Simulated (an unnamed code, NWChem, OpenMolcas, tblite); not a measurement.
Group exchange: CHBrClF + SO2F2 → CHBrF2 + SClO2F

Species: CHBrClF (bromochlorofluoromethane) `FC(Cl)Br`, singlet; SO2F2 `O=S(=O)(F)F`, singlet; CHBrF2 (bromodifluoromethane) `FC(F)Br`, singlet; SClO2F (sulfuryl chloride fluoride) `O=S(=O)(F)Cl`, singlet. The partners trade Cl for F: C–Cl and S–F bonds give way to C–F and S–Cl.

Shapes, held fixed at every level: PBE0-D4/def2-TZVP. Programs: unnamed code, NWChem 7.3.0, OpenMolcas 26.06, tblite 0.8.0. A level may come from different programs for different species; with the same settings they agree closely. The zero-point and thermal change to 298 K, harmonic and unscaled (PBE0-D4/def2-TZVP), is +0.6 kJ/mol.

(1) Estimate the reaction enthalpy at 298 K.

Answers

(1) From tabulated heats of formation (Active Thermochemical Tables, NIST-JANAF tables), ΔH(298 K) = +9.7 kJ/mol. Nearest: wB97X-V/def2-TZVPP (-1.3); farthest: GFN1-xTB (-93.8). 5 of 9 levels lie within 10 kJ/mol. The heats of SO2F2 come from older tables and can be uncertain by 10 kJ/mol or more. The tabulated value of SClO2F is in doubt (older tables, estimates, or at odds with other calculations) and kept here. The wrong sign comes from GFN1-xTB, HF/def2-SVP, PBE-D4/def2-TZVPP, B3LYP/6-31G* (spherical functions). Relativity is left out for Br. Outer-core shells of Br are correlated, in sets that cover them unevenly.

| level | kind | ΔH (kJ/mol) | computed − measured |
| --- | --- | --- | --- |
| GFN1-xTB | semi-empirical | -84.1 | -93.8 |
| HF/def2-SVP | Hartree–Fock | -6.4 | -16.1 |
| PBE-D4/def2-TZVPP | GGA | -5.3 | -14.9 |
| B3LYP/6-31G* (spherical functions) | global hybrid | -1.6 | -11.3 |
| BHLYP-D4/def2-TZVPP | global hybrid | +7.7 | -1.9 |
| wB97M-V/def2-TZVPP | range-separated hybrid | +8.2 | -1.5 |
| wB97X-V/def2-TZVPP | range-separated hybrid | +8.4 | -1.3 |
| B2PLYP/def2-TZVPP | double hybrid | +5.3 | -4.4 |
| CCSD(T)/def2-TZVPP | coupled cluster or CI | +11.2 | +1.5 |

Cost: PBE0-D4/def2-TZVP vibrational analysis in the unnamed code (4 runs, 5 atoms), 19 to 66 s each on 2 to 4 threads. The times give a sense of scale. Some hosts were shared with other jobs. The unnamed code was a development build.
